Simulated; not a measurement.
Consider the redistribution: `BC[SiH2]SC` + `N[SiH2]I` → `CS[SiH2][SiH2]N` + `BCI`.

Computed with an electronic-structure code on PBE0-D4/def2-TZVP structures; ΔE is electronic, products minus reactants. CCSD(T)/CBS is the MP2 limit (def2-TZVPP, def2-QZVPP) plus CCSD(T) − MP2 in def2-TZVPP, frozen cores. DFT in def2-TZVPP. Elements past krypton have def2 core potentials. For I outer-core shells are correlated without core-valence functions, which leaves a few kJ/mol of doubt a bond. Each species was taken in one conformer, which may not be the lowest. Close contacts that the SMILES don't draw, and that count in the energies: S···B 2.10 Å in `BC[SiH2]SC`; I···B 2.50 Å in `BCI`.

| species | r2SCAN-D4 energy (Eh) |
| --- | --- |
| `BC[SiH2]SC` | -794.11634 |
| `N[SiH2]I` | -644.52265 |
| `CS[SiH2][SiH2]N` | -1075.43594 |
| `BCI` | -363.14799 |

(1) Work out ΔE.

Largest T1 diagnostic among the species: 0.011.

Results:

(1) ΔE = (-1075.43594) + (-363.14799) − (-794.11634) − (-644.52265) = 0.05506 Eh = +144.6 kJ/mol. CCSD(T)/CBS gives +134.2 kJ/mol.

From PBE to PBE0 (25 % exact exchange), in def2-TZVPP and without D4, ΔE moves by +5.7 kJ/mol. In def2-TZVPP, CCSD(T) changes the Hartree–Fock value by +13.2 kJ/mol (the triples alone add +1.1 kJ/mol) and MP2 changes it by +29.0 kJ/mol.

Wall times of runs on species here (7 to 14 atoms): PBE0-D4/def2-TZVPP single point (4 runs), 2 to 3.7 s each on 2 to 4 threads, plus one NVIDIA H100 GPU for one of the runs; PBE0-D4/def2-TZVP vibrational analysis (3 runs), 66 s to 3.3 min each on 2 to 4 threads. They ran on various AMD EPYC, Arm Neoverse and Intel Xeon processors. The hosts and some GPUs were shared, and the program was a development build.
